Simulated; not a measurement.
All-electron atom: Te24+ in [Ar] 3d10 (the NIST ground configuration). All-electron calculation, scalar-relativistic Kohn-Sham, LDA (Slater exchange, Perdew-Wang correlation), spin-polarised, spherical densities, finite nucleus; Fermi nuclear charge, rms radius 4.7423 fm. Program: a radial shooting solver on a logarithmic mesh with Libxc functionals.

Normalised radial functions P(r) = r R(r), r in bohr:

| r | 3d |
|---|---|
| 0.002624 | 0.0001 |
| 0.003256 | 0.0002 |
| 0.004074 | 0.0004 |
| 0.005097 | 0.0007 |
| 0.006326 | 0.0012 |
| 0.007914 | 0.0023 |
| 0.009901 | 0.0042 |
| 0.01229 | 0.0076 |
| 0.01537 | 0.0138 |
| 0.01923 | 0.0250 |
| 0.02387 | 0.0438 |
| 0.02986 | 0.0769 |
| 0.03736 | 0.1320 |
| 0.04637 | 0.2168 |
| 0.05801 | 0.3510 |
| 0.07258 | 0.5458 |
| 0.09007 | 0.7977 |
| 0.1127 | 1.1163 |
| 0.141 | 1.4567 |
| 0.1764 | 1.7491 |
| 0.2189 | 1.9007 |
| 0.2739 | 1.8487 |
| 0.3426 | 1.5682 |
| 0.4252 | 1.1456 |
| 0.532 | 0.6785 |
| 0.6656 | 0.3121 |
| 0.826 | 0.1093 |
| 1.033 | 0.0249 |

3d: eigenvalue -1272.0 eV, 0 radial nodes, <r> = 0.287 bohr, 90 % of the charge inside 0.449 bohr.

The calculation behind this needed 0.14 s of wall time on one thread (processor not recorded).
